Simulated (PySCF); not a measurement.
Atom-mapped SMILES (the numbers label the heavy atoms): `[CH3:1][C:2](=[O:3])[Si:4]([CH3:5])([SiH3:6])[SiH3:7]` (H(Xn): hydrogen on atom n).

[PySCF: coordinates at the GFN2-xTB level; σ from GIAO-PBE0/pcSseg-1; single conformer; isolated molecule; relativity neglected; rapidly exchanging positions averaged]

Shifts are taken against calculated references (same method and geometry level): TMS for ¹³C (σ = 186.93 ppm), ¹H (σ = 31.72 ppm), ²⁹Si (σ = 349.16 ppm); ¹⁷O (σ = 336.08 ppm) against H2O.

```tsv
atoms	nucleus	count	Hirshfeld charge	δ (ppm)
O3	¹⁷O	1	-0.22	846.5
C2	¹³C	1	0.08	?
H(C1)	¹H	3	0.05	2.40
H(Si6)/H(Si7)	¹H	6	-0.07	3.60
H(C5)	¹H	3	0.04	0.38
Si6/Si7	²⁹Si	2	0.21	-111.3
C1	¹³C	1	-0.13	41.9
C5	¹³C	1	-0.21	?
Si4	²⁹Si	1	0.20	?
```

Fill in the missing shifts.

Results:


- C2: 243.6 ppm, carbonyl carbon
- C5: -5.1 ppm, methyl carbon bonded to Si; an electropositive neighbour leaves it electron-rich and shielded
- Si4: -63.0 ppm, silicon bonded to 2 C, 2 Si

Shifts are as computed. Against solution values, carbons near 30 ppm lie about +3 ppm off and those near 130 ppm about +5 ppm. Of 1309 compounds with measured shifts, 239 miss one by over three times the rms of a fit or turn the order of signals round; such compounds aren't used in these exercises. Unscaled 17O shifts of doubly bonded oxygen tend to come out too high, by tens of ppm or more. Experimental scales use liquid or dissolved standards, which lie at an offset from isolated H2O (liquid H2O: subtract about 36 ppm).

Cost: the PBE0/pcSseg-1 NMR shielding run behind this (19 atoms in its input) took 44 s on one thread of Arm Neoverse V1, with a peak memory of 0.89 GiB. The host was shared, so the time is rough.
